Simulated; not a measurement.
`[F][AlH][NH]C[SiH3]` + PH₃ → `[F][AlH][PH2]` + `NC[SiH3]`  (ligand exchange at the Al–N bond)

Computed with an electronic-structure code on PBE0-D4/def2-TZVP structures; ΔE is electronic, products minus reactants. CCSD(T)/CBS is the MP2 limit (def2-TZVPP, def2-QZVPP) plus CCSD(T) − MP2 in def2-TZVPP, frozen cores. This one scheme is used for every species. Functionals use def2-TZVPP. Each species was taken in one conformer, which may not be the lowest.

Is it downhill or uphill in electronic energy at CCSD(T)/CBS, and by how much? (An estimate is asked.)

The calculation gave: Uphill: ΔE = +48.7 kJ/mol.

What do these levels give: PBE0-D4, PBE0, LC-ωPBE, CCSD/def2-SVP, HF/def2-QZVPP, SCS-MP2/def2-QZVPP? (An estimate is asked.)

The program gave: PBE0-D4 40.2, PBE0 37.9, LC-ωPBE 44.0, CCSD/def2-SVP 61.7, HF/def2-QZVPP 54.3, SCS-MP2/def2-QZVPP 55.2 kJ/mol.

Largest T1 diagnostic among the species: 0.014.

The D4 term adds +3.9 kJ/mol with B3LYP and +2.3 kJ/mol with PBE0; it sums over pairs of atoms, weighted by their polarisabilities, and B3LYP, whose exchange is more repulsive, gets the larger term. At CCSD(T), def2-SVP lies +13.3 kJ/mol from the extrapolated value and def2-TZVPP +3.5 kJ/mol. Leaving LDA and LC-ωPBE aside and taking each functional with its dispersion term where it has one, the values, not all of them listed here, spread over 17.4 kJ/mol, from PBE-D4 to CAM-B3LYP-D4. LDA lies +6.7 kJ/mol from PBE without D4.

B3LYP here is the variant with VWN-RPA as its local correlation; programs differ in this.

Wall-clock times of runs on species here (4 to 12 atoms): CCSD(T)/def2-SVP single point (4 runs), 0.2 to 5.5 s each; CAM-B3LYP-D4/def2-TZVPP single point (4 runs), 0.75 to 4.1 s each; MP2/def2-QZVPP single point (3 runs), 6.5 to 21 s each; PBE0-D4/def2-TZVP vibrational analysis (4 runs), 8.5 s to 2.3 min each. They ran on 2 to 4 threads of various Arm Neoverse and Intel Xeon processors (where recorded). Some hosts were shared, so the times are rough. The program was a development build.
